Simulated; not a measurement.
Reactions of C3H6BFS, SMILES `BSC(=C)CF`.

Isolated molecules relaxed with PBE0-D4/def2-TZVP; ΔE leaves out vibrations. CCSD(T)/CBS adds triple-zeta CCSD(T) − MP2 to the extrapolated MP2 energy (def2 sets, frozen cores). This one scheme is used for every species. Functionals use def2-TZVPP. B3LYP here is the variant with VWN-RPA as its local correlation; programs differ in this. Elements past krypton have def2 core potentials. For In outer-core shells are correlated without core-valence functions, which leaves a few kJ/mol of doubt a bond. One conformer a species, not always the lowest.

```
                                                        reaction  CCSD(T)/CBS(def2) (kcal/mol)
                      `BSC(=C)CF` + H₂ → `BSC=C` + fluoromethane                             ?
                 `BSC(=C)CF` + HCl → `BSC(=C)Cl` + fluoromethane                             ?
                     `BSC(=C)CF` + `N=CO` → `BOC=N` + `C=C(S)CF`                         -14.0
`BSC(=C)CF` + `[OH][AlH][CH2]S` → `B[O][AlH][CH2]S` + `C=C(S)CF`                         -20.4
            `BSC(=C)CF` + `[SH][InH2]` → `FC[S][InH2]` + `BSC=C`                          -6.5
                                 `BSC(=C)CF` → `BSC=C` + `[CH]F`                          77.6
                       `BSC(=C)CF` + `OCO` → `BOCO` + `C=C(S)CF`                             ?
                           `BSC(=C)CF` + H–F → `C=C(F)CF` + `BS`                          -2.0
                     `BSC(=C)CF` + `C#CS` → `BSC#C` + `C=C(S)CF`                          -2.1
                           `BSC(=C)CF` + NH₃ → `C=C(N)CF` + `BS`                         -11.0
```

Fill in the missing values. (Best estimate.)

Computed: `BSC(=C)CF` + H₂ → `BSC=C` + fluoromethane: -22.4 kcal/mol; `BSC(=C)CF` + HCl → `BSC(=C)Cl` + fluoromethane: -1.0 kcal/mol; `BSC(=C)CF` + `OCO` → `BOCO` + `C=C(S)CF`: -20.4 kcal/mol.

Largest T1 diagnostic: 0.018, for `[CH]F`.

Wall-clock times of runs on species here (2 to 12 atoms): PBE0-D4/def2-TZVPP single point (23 runs), 0.05 to 4.1 s each; PBE0-D4/def2-TZVP relaxation (23 runs), 0.15 s to 1.7 min each; CCSD(T)/def2-TZVPP single point (23 runs), 0.1 s to 2.6 min each; PBE0-D4/def2-TZVP vibrational analysis (19 runs), 0.15 s to 2.5 min each. They ran on 2 to 4 threads of various AMD EPYC, Arm Neoverse and Intel Xeon processors (where recorded). Some hosts were shared, so the times are rough. The program was a development build.
